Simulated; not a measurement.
Species: Sc. Configuration: [Ar] 3d1 4s2 (the NIST ground configuration).

Calculated with a radial shooting solver on a logarithmic mesh with Libxc functionals: scalar-relativistic Kohn-Sham, AM05, spin-unpolarised, spherical densities, finite nucleus; Fermi nuclear charge, rms radius 3.5459 fm.

Energy parts (hartree):
| part | energy |
|---|---|
| total | -762.46596 |
| kinetic | 767.90379 |
| electron-nucleus | -1812.85857 |
| Hartree | 319.73400 |
| exchange-correlation | -37.24517 |

Orbitals (lengths in bohr, moments of r in powers of bohr; <r^-3> diverges for s and p1/2; r(max) is where P^2 peaks; r(90%) holds 90 % of the orbital's charge):
orbital,occ.,eigenvalue (hartree),r(max),r(90%),<1/r>,<r^-3>
1s,2,-161.1878,0.04789,0.131,20.73,-
2s,2,-17.38776,0.2841,0.535,4.288,-
2p,6,-14.25138,0.2324,0.507,4.196,223.0
3s,2,-2.01343,0.9274,1.61,1.304,-
3p,6,-1.23200,0.9685,1.80,1.173,24.80
3d,1,-0.11883,1.099,3.38,0.7627,1.380
4s,2,-0.15179,3.121,5.59,0.3484,-
4p,0,-0.05192,4.027,7.86,0.2542,1.107

The highest occupied level is 3d at -3.234 eV. The density falls to 0.001 e/bohr^3 at r = 4.97 bohr. For comparison, the ionisation energy in NIST's Atomic Spectra Database is 6.561 eV (measured). In exact Kohn-Sham theory the highest level is minus the ionisation energy, but local and semilocal functionals leave it too shallow, through self-interaction and a potential that decays too fast; potentials with the right tail come closer. Summed over all electrons, <r^2> = 49.93 bohr^2, which gives a Langevin (diamagnetic) susceptibility term of -39.5 x 10^-6 cm^3/mol.

Beside tabulated values, note that spin-unpolarised runs miss the spin-polarisation part of the exchange energy of open shells.

The calculation behind this took 0.13 s on one thread (processor not recorded).
